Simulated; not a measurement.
Reaction (formal exchange of groups at the Si–C bond): `N[Si](N)(F)CF` + `NCF` → `N[Si](N)(N)F` + `FCCF`

Gas-phase electronic energies from the program, PBE0-D4/def2-TZVP geometries. CCSD(T)/CBS adds triple-zeta CCSD(T) − MP2 to the extrapolated MP2 energy (def2 sets, frozen cores). Functionals use def2-TZVPP. One conformer a species, not always the lowest.

```json
{"level": "r2SCAN-D4", "ΔE (kJ/mol)": "-83.6", "difference from CCSD(T)/CBS": "5.4"}
{"level": "ωB97X-V", "ΔE (kJ/mol)": "-83.2", "difference from CCSD(T)/CBS": "5.8"}
{"level": "ωB97M-V", "ΔE (kJ/mol)": "-85.4", "difference from CCSD(T)/CBS": "3.6"}
{"level": "revPBE", "ΔE (kJ/mol)": "-72.0", "difference from CCSD(T)/CBS": "17.0"}
{"level": "BLYP", "ΔE (kJ/mol)": "-75.4", "difference from CCSD(T)/CBS": "13.6"}
{"level": "r2SCAN0", "ΔE (kJ/mol)": "-88.8", "difference from CCSD(T)/CBS": "0.2"}
{"level": "HF/def2-SVP", "ΔE (kJ/mol)": "-84.4", "difference from CCSD(T)/CBS": "4.6"}
{"level": "CCSD/def2-TZVPP", "ΔE (kJ/mol)": "-89.2", "difference from CCSD(T)/CBS": "-0.2"}
{"level": "CCSD(T)/def2-TZVPP", "ΔE (kJ/mol)": "-86.9", "difference from CCSD(T)/CBS": "2.1"}
{"level": "HF/CBS(def2)", "ΔE (kJ/mol)": "-98.5", "difference from CCSD(T)/CBS": "-9.5"}
{"level": "CCSD(T)/CBS", "ΔE (kJ/mol)": "-89.0", "difference from CCSD(T)/CBS": "0"}
```

Q: What do rigid-rotor, harmonic-oscillator terms from PBE0-D4/def2-TZVP frequencies (298.15 K, 1 bar) make of the CCSD(T)/CBS value? (Estimate.)

A: Computed: ΔZPE = -4.0 kJ/mol, ΔH = -91.1 kJ/mol, ΔS = 14 J/(mol·K), ΔG = -95.4 kJ/mol. Modes under 50 cm⁻¹ make the entropy rough.

Largest T1 diagnostic among the species: 0.011.

At CCSD(T), def2-SVP lies +14.9 kJ/mol from the extrapolated value and def2-TZVPP +2.1 kJ/mol. From r2SCAN to r2SCAN0 (25 % exact exchange), in def2-TZVPP and without D4, ΔE moves by −5.0 kJ/mol.

CCSD(T)/CBS has its own doubt, a few kJ/mol and more with outer-core shells, so smaller differences from it don't rank the levels.

Wall times of runs on species here (7 to 12 atoms): PBE0-D4/def2-TZVPP single point (4 runs), 1.1 to 14 s each; CCSD(T)/def2-SVP single point (4 runs), 0.75 to 18 s each; wB97X-V/def2-TZVPP single point (4 runs), 2.6 to 29 s each; wB97M-V/def2-TZVPP single point (4 runs), 3.4 to 35 s each; PBE0-D4/def2-TZVP relaxation (4 runs), 5.5 s to 2.9 min each; CCSD(T)/def2-TZVPP single point (4 runs), 13 s to 8.4 min each. They ran on 2 to 4 threads of various Arm Neoverse and Intel Xeon processors. The hosts were shared with other jobs. The program was a development build.
